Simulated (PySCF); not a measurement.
Vertical excitation energies

Species: CH₆N₂Si₂.
Atom-mapped SMILES: `[N:1]#[C:2][Si@H:3]([NH2:4])[SiH3:5]` (hydrogens: H6 on Si3; H7, H8 on N4; H9, H10, H11 on Si5)

Cartesian coordinates in Å at the PBE0-D3(BJ)/def2-SVP level; atoms count from 1:
```
atom  x, y, z in Å
N1    -0.729    3.002   -0.649
C2    -0.586    1.851   -0.597
Si3   -0.374   -0.011   -0.458
N4    -1.533   -0.757    0.573
Si5    1.796   -0.375    0.376
H6    -0.576   -0.503   -1.849
H7    -1.429   -0.690    1.580
H8    -2.513   -0.763    0.309
H9     1.711   -1.294    1.553
H10    2.645   -1.009   -0.677
H11    2.414    0.917    0.800
```

Computed with TDDFT wB97X-D/def2-SVPD, vertical, gas phase, core orbitals frozen in the response in PySCF 2.14.0, density-fitted response routines.

List the vertical singlet excitations with oscillator strengths and describe the spectrum.

| state | E (eV) | λ (nm) | ν̃ (cm⁻¹) | f | \|μ\| (D) | main configurations (H = HOMO, L = LUMO) |
| --- | --- | --- | --- | --- | --- | --- |
| S1 | 6.20 | 200.0 | 50000 | 0.013 | 0.73 | H→L (93%) |
| S2 | 6.49 | 191.1 | 52330 | 0.022 | 0.96 | H-1→L (80%) |
| S3 | 6.87 | 180.6 | 55380 | 0.016 | 0.78 | H→L+1 (81%) |
| S4 | 7.11 | 174.5 | 57320 | 0.030 | 1.05 | H-1→L+1 (50%), H-2→L (21%) |
| S5 | 7.22 | 171.6 | 58270 | 0.036 | 1.14 | H-2→L+1 (30%), H-2→L (12%), H-3→L (8%) |
| S6 | 7.45 | 166.4 | 60100 | 0.021 | 0.87 | H-3→L (22%), H-5→L (14%), H-1→L+2 (12%) |
| S7 | 7.57 | 163.8 | 61060 | 0.041 | 1.19 | H→L+2 (65%) |
| S8 | 7.63 | 162.5 | 61550 | 0.019 | 0.80 | H-1→L+2 (29%), H-1→L+1 (15%), H-2→L+1 (12%) |
| S9 | 7.88 | 157.4 | 63520 | 0.044 | 1.22 | H→L+3 (38%), H-2→L (9%), H→L+6 (8%) |
| S10 | 8.10 | 153.0 | 65360 | 0.078 | 1.60 | H→L+3 (30%), H-5→L (12%), H-2→L (10%) |

Triplets (Tamm–Dancoff): T1 5.71 eV, H→L (40%), H-2→L (12%), H-1→L+1 (10%); T2 5.77 eV, H-1→L (39%), H→L (32%); T3 6.05 eV, H-1→L (36%), H-1→L+1 (18%), H→L (16%); T4 6.23 eV, H-2→L (26%), H-1→L+1 (20%), H→L+1 (14%).

The lowest singlet lies at 6.20 eV (200 nm, ultraviolet) and is weak; its leading configuration is HOMO→LUMO (93%). The strongest level in the table is S10 at 8.10 eV (153 nm, f = 0.078). It is the last of those listed, so stronger ones may follow. Löwdin shares by element: HOMO nitrogen 56% or more, silicon 20%, carbon 7% (atoms not listed hold the other 18%); LUMO silicon 44%, carbon 15%, nitrogen 13% or more (atoms not listed hold the other 27%). Orbital energies (eV): HOMO-3 -11.94, HOMO-2 -11.65, HOMO-1 -10.58, HOMO -10.22, LUMO 0.61, LUMO+1 1.16, LUMO+2 1.66. The listed states span 1.90 eV, and the widest gap between neighbours is 0.38 eV (S2 to S3). Of the 10 states listed, 10 reach f = 0.01 and none stays under 0.0005. All these states lie below the vertical ionisation energy of 10.46 eV (ΔSCF). Only the lowest 10 singlets were computed, as vertical energies without vibronic structure.

One conformer stands for the species.

The TDDFT wB97X-D/def2-SVPD run behind this (11 atoms in its input) took 65 s (wall time) on one thread (processor not recorded).
